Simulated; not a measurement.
Ir II, 76 electrons, occupied as [Xe] 4f14 5d7 5f1 (not the ground configuration). Method: Dirac Kohn-Sham, AM05, spin-unpolarised, spherical densities, point nucleus; open shells are shared between the two j in proportion to 2j + 1; computed with a radial shooting solver on a logarithmic mesh with Libxc functionals.

Spin-orbit splittings of the eigenvalues, e(l+1/2) - e(l-1/2), with zeta = 2 splitting/(2l+1) and mean radii in bohr:

| shell | occ. | splitting (eV) | zeta (eV) | <r> j=l-1/2 | <r> j=l+1/2 |
|---|---|---|---|---|---|
| 2p | 6 | 1626 | 1084 | 0.06019 | 0.06850 |
| 3p | 6 | 355.9 | 237.3 | 0.1802 | 0.1955 |
| 3d | 10 | 76.97 | 30.79 | 0.1705 | 0.1752 |
| 4p | 6 | 84.38 | 56.26 | 0.4268 | 0.4607 |
| 4d | 10 | 15.67 | 6.267 | 0.4721 | 0.4834 |
| 4f | 14 | 3.123 | 0.8923 | 0.5314 | 0.5392 |
| 5p | 6 | 13.68 | 9.117 | 1.064 | 1.163 |
| 5d | 7 | 1.329 | 0.5315 | 1.591 | 1.646 |
| 5f | 1 | 0.0005096 | 0.0001456 | 8.602 | 8.605 |
| 6p | 0 | 1.362 | 0.9078 | 3.103 | 3.406 |

Cost: the run behind this took 0.23 s of wall time on one thread (processor not recorded).
